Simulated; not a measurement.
As5+, 28 electrons, occupied as [Ar] 3d10. Method: scalar-relativistic Kohn-Sham, SCAN, spin-polarised, spherical densities, finite nucleus; meta-GGA in the generalised Kohn-Sham scheme; Fermi nuclear charge, rms radius 4.0968 fm; computed with a radial shooting solver on a logarithmic mesh with Libxc functionals.

Normalised radial functions P(r) = r R(r), r in bohr:

r	3p
0.005521	0.0126
0.007851	0.0240
0.01116	0.0449
0.01575	0.0815
0.02239	0.1456
0.03184	0.2486
0.04527	0.3974
0.06437	0.5766
0.09153	0.7193
0.1301	0.6902
0.1836	0.3456
0.261	-0.3460
0.3712	-1.0807
0.5278	-1.3826
0.7504	-1.0800
1.067	-0.5272
1.517	-0.1471
2.14	-0.0203

3p: eigenvalue -204.32 eV, 1 radial node at r = 0.222 bohr, <r> = 0.614 bohr, 90 % of the charge inside 0.939 bohr.

Cost: the run behind this took 0.09 s of wall time on one thread (processor not recorded).
